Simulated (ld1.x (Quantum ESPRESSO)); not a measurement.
Cutoff test, Cu (Z = 29), TM

| Item | Value |
| --- | --- |
| Element | Cu |
| Generator | ld1.x (Quantum ESPRESSO) 7.5 |
| Type | norm-conserving Troullier–Martins (Kleinman–Bylander form) |
| Functional | PBEsol |
| Relativity | scalar-relativistic |
| Frozen core | [Ne] |
| Valence charge | 19 |
| Reference configuration | 3s2 3p6 3d10 4s1 4p0 |
| Partial waves | 3s (bound): rc 0.65 bohr; 3d (bound): rc 1.15 bohr; 3p (bound): rc 1.20 bohr |
| Local potential | the p channel |
| Core correction | Bessel-smoothed model core inside 0.46 bohr |

Occupied shells without a wave of their own: 4s. They enter only through the test configuration that unscreens the potential, and ld1.x also counts them in the model core charge.

The pseudo-atom Hamiltonian at the reference potential is diagonalised in spherical Bessel functions j_l(qr) that vanish at 20 bohr, with q² up to the cutoff. All-electron valence levels (Ry): 3s -8.4085, 4s -0.3387, 3d -0.3718, 3p -5.2918, 4p -0.0467.

Problem. How do the lowest levels (Ry) of each channel move with the cutoff, and are there ghosts?

Solution.

```
cutoff (Ry)     s #1     s #2    s #3     d #1    d #2     p #1     p #2    p #3    f #1  Σ f·Δε (mRy)
          8  -6.3074  -0.2124  0.0222   0.0645  0.1553  -1.1708   0.0090  0.0917  0.1127       33419.5
         18  -7.1960  -0.2835  0.0148   0.0644  0.1544  -3.0315  -0.0141  0.0708  0.1127       20405.8
         35  -7.3334  -0.2887  0.0144   0.0642  0.1532  -4.7258  -0.0364  0.0596  0.1127        9958.5
         55  -7.8564  -0.3113  0.0124   0.0638  0.1496  -5.1998  -0.0447  0.0566  0.1127        6041.5
         90  -8.3056  -0.3363  0.0104  -0.0505  0.0675  -5.2903  -0.0470  0.0559  0.1127        3432.2
        140  -8.3705  -0.3410  0.0100  -0.3535  0.0656  -5.2913  -0.0470  0.0559  0.1127         261.3
        230  -8.3963  -0.3426  0.0099  -0.3715  0.0655  -5.2917  -0.0471  0.0558  0.1127          26.4
        400  -8.4077  -0.3434  0.0098  -0.3717  0.0655  -5.2917  -0.0471  0.0558  0.1127           0.0
```

Result: no extra level below or beside the all-electron valence levels (s, d, p, f tested); 10 mRy is reached at 300 Ry and 1 mRy at over 300 Ry.

ld1.x takes every shell without a wave as core, so the model core holds the 4s electrons as well and exchange and correlation see them twice. This cancels in the reference configuration, but the file is broken for other ones, and its errors say nothing about a proper core correction. Its largest configuration-test error is -1015 meV.

The calculation behind this needed 1.5 s on one thread (processor not recorded).
